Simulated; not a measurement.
Species: the niobium ion Nb9+. Configuration: [Ar] 3d10 4s2 4p2. Method: scalar-relativistic Kohn-Sham, LDA (Slater exchange, VWN5 correlation), spin-polarised, spherical densities, point nucleus; open shells are filled with parallel spins first (spin-orbit coupling, left out, can overturn this in heavy ions); computed with a radial shooting solver on a logarithmic mesh with Libxc functionals.

Normalised radial functions P(r) = r R(r), r in bohr:

r           3p up
0.003821   0.0130
0.00561    0.0260
0.008171   0.0505
0.012      0.0978
0.01747    0.1811
0.02565    0.3227
0.03736    0.5263
0.05485    0.7669
0.07989    0.9083
0.1173     0.7151
0.1708     0.0064
0.2508    -1.0275
0.3653    -1.6270
0.5363    -1.3244
0.781     -0.5880
1.147     -0.1195
1.67      -0.0089
2.452     -0.0001
3.571     0.0000

3p up: eigenvalue -502.49 eV, 1 radial node at r = 0.171 bohr, <r> = 0.444 bohr, 90 % of the charge inside 0.671 bohr.

Cost: the run behind this took 0.23 s of wall time on one thread (processor not recorded).
